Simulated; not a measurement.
All-electron atom: Lr+ in [Rn] 5f14 7s1 7p1 (not the ground configuration).

All-electron calculation, scalar-relativistic Kohn-Sham, OLYP, spin-polarised, spherical densities, finite nucleus; open shells are filled with parallel spins first (spin-orbit coupling, left out, can overturn this in heavy ions); Fermi nuclear charge, rms radius 5.95 fm (estimated from 0.836 A^(1/3) + 0.57 fm). Program: a radial shooting solver on a logarithmic mesh with Libxc functionals.

Energy parts (eV):
part                       energy
total                 -1020512.18
kinetic                1268438.76
electron-nucleus      -2645434.64
Hartree                 372637.52
exchange-correlation    -16153.81

Orbitals (lengths in bohr, moments of r in powers of bohr; r(max) is where P^2 peaks; r(90%) holds 90 % of the orbital's charge):
1s up: occ. 1; eigenvalue (eV) -153739.6; <r^2> 0.0001869; r(max) 0.006493; <r> 0.01143; r(90%) 0.0215
1s down: occ. 1; eigenvalue (eV) -153739.6; <r^2> 0.0001869; r(max) 0.006493; <r> 0.01143; r(90%) 0.0215
2s up: occ. 1; eigenvalue (eV) -30102.33; <r^2> 0.002748; r(max) 0.04016; <r> 0.04791; r(90%) 0.0753
2s down: occ. 1; eigenvalue (eV) -30102.32; <r^2> 0.002748; r(max) 0.04016; <r> 0.04791; r(90%) 0.0753
2p up: occ. 3; eigenvalue (eV) -23850.61; <r^2> 0.002640; r(max) 0.03566; <r> 0.04633; r(90%) 0.0761
2p down: occ. 3; eigenvalue (eV) -23850.60; <r^2> 0.002640; r(max) 0.03566; <r> 0.04633; r(90%) 0.0761
3s up: occ. 1; eigenvalue (eV) -7873.792; <r^2> 0.01768; r(max) 0.1147; <r> 0.1241; r(90%) 0.183
3s down: occ. 1; eigenvalue (eV) -7873.784; <r^2> 0.01768; r(max) 0.1147; <r> 0.1241; r(90%) 0.183
3p up: occ. 3; eigenvalue (eV) -6180.873; <r^2> 0.01999; r(max) 0.1206; <r> 0.1311; r(90%) 0.196
3p down: occ. 3; eigenvalue (eV) -6180.865; <r^2> 0.01999; r(max) 0.1206; <r> 0.1311; r(90%) 0.196
3d up: occ. 5; eigenvalue (eV) -4963.703; <r^2> 0.01684; r(max) 0.09917; <r> 0.1201; r(90%) 0.186
3d down: occ. 5; eigenvalue (eV) -4963.696; <r^2> 0.01684; r(max) 0.09917; <r> 0.1201; r(90%) 0.186
4s up: occ. 1; eigenvalue (eV) -2139.680; <r^2> 0.07971; r(max) 0.2543; <r> 0.2658; r(90%) 0.380
4s down: occ. 1; eigenvalue (eV) -2139.668; <r^2> 0.07971; r(max) 0.2543; <r> 0.2658; r(90%) 0.380
4p up: occ. 3; eigenvalue (eV) -1589.262; <r^2> 0.09652; r(max) 0.2777; <r> 0.2916; r(90%) 0.420
4p down: occ. 3; eigenvalue (eV) -1589.248; <r^2> 0.09652; r(max) 0.2777; <r> 0.2916; r(90%) 0.420
4d up: occ. 5; eigenvalue (eV) -1125.224; <r^2> 0.1041; r(max) 0.2800; <r> 0.3010; r(90%) 0.443
4d down: occ. 5; eigenvalue (eV) -1125.209; <r^2> 0.1041; r(max) 0.2800; <r> 0.3010; r(90%) 0.443
4f up: occ. 7; eigenvalue (eV) -664.8554; <r^2> 0.09701; r(max) 0.2382; <r> 0.2894; r(90%) 0.443
4f down: occ. 7; eigenvalue (eV) -664.8415; <r^2> 0.09701; r(max) 0.2382; <r> 0.2894; r(90%) 0.443
5s up: occ. 1; eigenvalue (eV) -508.0987; <r^2> 0.3199; r(max) 0.5139; <r> 0.5349; r(90%) 0.753
5s down: occ. 1; eigenvalue (eV) -508.0766; <r^2> 0.3199; r(max) 0.5139; <r> 0.5349; r(90%) 0.753
5p up: occ. 3; eigenvalue (eV) -329.7239; <r^2> 0.4177; r(max) 0.5784; <r> 0.6100; r(90%) 0.866
5p down: occ. 3; eigenvalue (eV) -329.7016; <r^2> 0.4176; r(max) 0.5785; <r> 0.6100; r(90%) 0.866
5d up: occ. 5; eigenvalue (eV) -168.3818; <r^2> 0.5587; r(max) 0.6425; <r> 0.7014; r(90%) 1.02
5d down: occ. 5; eigenvalue (eV) -168.3501; <r^2> 0.5586; r(max) 0.6424; <r> 0.7014; r(90%) 1.02
6s up: occ. 1; eigenvalue (eV) -80.8421; <r^2> 1.530; r(max) 1.070; <r> 1.170; r(90%) 1.66
6s down: occ. 1; eigenvalue (eV) -80.7743; <r^2> 1.529; r(max) 1.070; <r> 1.170; r(90%) 1.66
6p up: occ. 3; eigenvalue (eV) -39.6992; <r^2> 2.511; r(max) 1.312; <r> 1.492; r(90%) 2.16
6p down: occ. 3; eigenvalue (eV) -39.5718; <r^2> 2.496; r(max) 1.312; <r> 1.488; r(90%) 2.15
5f up: occ. 7; eigenvalue (eV) -21.9176; <r^2> 1.176; r(max) 0.7616; <r> 0.9837; r(90%) 1.56
5f down: occ. 7; eigenvalue (eV) -21.8553; <r^2> 1.170; r(max) 0.7614; <r> 0.9819; r(90%) 1.55
7s up: occ. 1; eigenvalue (eV) -12.7408; <r^2> 11.12; r(max) 2.806; <r> 3.156; r(90%) 4.53
7s down: occ. 0; eigenvalue (eV) -12.1983; <r^2> 10.98; r(max) 2.807; <r> 3.137; r(90%) 4.50
6d up: occ. 0; eigenvalue (eV) -9.4374; <r^2> 7.990; r(max) 1.956; <r> 2.605; r(90%) 4.07
6d down: occ. 0; eigenvalue (eV) -9.0146; <r^2> 7.749; r(max) 1.927; <r> 2.567; r(90%) 4.00
7p up: occ. 1; eigenvalue (eV) -7.0757; <r^2> 20.36; r(max) 3.759; <r> 4.262; r(90%) 6.16

The highest occupied level is 7p up at -7.076 eV. The configuration is held as typed, so some empty levels lie below it. The electron density at the nucleus is 1.783e+07 e/bohr^3 (large components only). The density falls to 0.001 e/bohr^3 at r = 4.91 bohr.

Run time: the calculation behind this took 0.44 s (wall time) on one thread (processor not recorded).
